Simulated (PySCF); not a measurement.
C3H7O, charge -1, singlet, geometry from GFN2-xTB (a state made from the parent by changing its charge) (in this run its highest filled SCF level lies above zero, so its values depend strongly on the basis, on diffuse functions most of all). Base run: BLYP/6-31G (PySCF).

PySCF was given this input:
```python
from pyscf import gto, scf, dft

mol = gto.M(
    atom='''
C    -1.127565   -0.862546   -0.007794
C    -0.074374    0.295099   -0.236545
C     1.339935   -0.412867   -0.222631
O    -0.186799    1.301155    0.577998
H    -0.989412   -1.287286    0.986281
H    -1.026489   -1.655066   -0.754212
H    -2.133172   -0.447923   -0.065371
H    -0.223500    0.578761   -1.355591
H     1.527671   -0.828570    0.767128
H     1.399438   -1.212963   -0.965429
H     2.111883    0.325699   -0.434973
''',
    basis='6-31g',
    charge=-1,
    spin=0,
    verbose=4,
)

mf = dft.RKS(mol)
mf.xc = 'blyp'
mf.kernel()
mf.analyze()
```

The base run was repeated with changes; each row names its change, and settings that it needs were set with it.

```json
[
 {"change": "base", "ΔE vs base (mEh)": "0.000", "fitting functions": "-"},
 {"change": "auxbasis = even-tempered beta=3.0", "ΔE vs base (mEh)": "-8.194", "fitting functions": "236"},
 {"change": "auxbasis = def2-svp-ri", "ΔE vs base (mEh)": "-10.370", "fitting functions": "290"},
 {"change": "auxbasis = def2-universal-jfit", "ΔE vs base (mEh)": "-0.218", "fitting functions": "273"},
 {"change": "auxbasis = def2-tzvp-ri", "ΔE vs base (mEh)": "-0.258", "fitting functions": "409"},
 {"change": "auxbasis = def2-universal-jkfit", "ΔE vs base (mEh)": "-0.085", "fitting functions": "428"},
 {"change": "auxbasis = autoaux", "ΔE vs base (mEh)": "-5.388", "fitting functions": "388"},
 {"change": "auxbasis = even-tempered beta=2.0", "ΔE vs base (mEh)": "-5.522", "fitting functions": "352"},
 {"change": "auxbasis = cc-pvtz-jkfit", "ΔE vs base (mEh)": "-0.085", "fitting functions": "526"},
 {"change": "auxbasis = even-tempered beta=1.6", "ΔE vs base (mEh)": "-4.845", "fitting functions": "522"}
]
```

A fitting set is made for a task (jfit for Coulomb, jkfit for Coulomb and exchange, ri for correlation) and for a family of orbital bases.
